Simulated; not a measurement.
The numbers below are computed, except where a source is named.
All-electron atom: the niobium ion Nb27+ in [Ne] 3s2 3p2. Level of theory: scalar-relativistic Kohn-Sham, SCAN, spin-unpolarised, spherical densities, finite nucleus; meta-GGA in the generalised Kohn-Sham scheme; Fermi nuclear charge, rms radius 4.324 fm (a radial shooting solver on a logarithmic mesh with Libxc functionals).

Unscreened Slater integrals over Kohn-Sham orbitals (cm^-1).

F0(3p,3p): 525660
F2(3p,3p): 265540
F0(3p,3s): 517110
G1(3p,3s): 336200
F0(3p,2p): 695660
F2(3p,2p): 174360
G0(3p,2p): 69415
G2(3p,2p): 76104
F0(3p,2s): 675180
G1(3p,2s): 54903
F0(3s,3s): 510240
F0(3s,2p): 668370
G1(3s,2p): 67963
F0(3s,2s): 654200
G0(3s,2s): 54212
F0(2p,2p): 1476100
F2(2p,2p): 701590
F0(2p,2s): 1352800
G1(2p,2s): 769570
F0(2s,2s): 1274600

Derived for the open shells (J is the average intra-shell exchange parameter used in DFT+U). 3p: J = F2/5 = 53110 cm^-1.

Timing: the run behind this took 0.06 s (wall time) on one thread (processor not recorded).
